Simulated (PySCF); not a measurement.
Cl2FH2InO, neutral, multiplicity 1. Atoms are numbered in the order given.

```xyz
7

In     0.1273     0.0403    -0.0658
F      0.8471     1.7711    -0.7189
Cl     1.3564    -1.1147     1.5275
Cl    -1.4669    -0.9585    -1.4447
O     -1.1587     1.6597     0.9101
H     -2.0675     1.7116     0.5835
H     -0.6467     2.3392     0.4241
```
Charge 0, spin multiplicity 1.

The structure is a stationary point at PBE0-D3(BJ)/def2-SVP. The structure was generated by enumeration; whether it is a known compound was not checked. The def2 effective core potentials stand for the cores of In; spin–orbit coupling is left out.

Method: PBE/def2-TZVP run with PySCF.

### Question
Estimate the frontier levels, gap, dipole moment and polarisability. (The exact figures need the calculation; the answer reports its results.)

### Answer

```
Property                                                                                                        Result
---------------------------------------------------------------------------------------------  -----------------------
highest occupied level                                                                                        -7.72 eV
lowest empty level                                                                                            -3.29 eV
orbital gap                                                                                                    4.43 eV
dipole moment                                                                                                   3.26 D
quadrupole, principal values (traceless, Buckingham form, about the centre of nuclear charge)  -8.30, -7.14, 15.44 D·Å
mean static polarisability                                                                        66.4 bohr³ (9.84 Å³)
polarisability, principal values                                                                51.3, 65.1, 82.9 bohr³
```
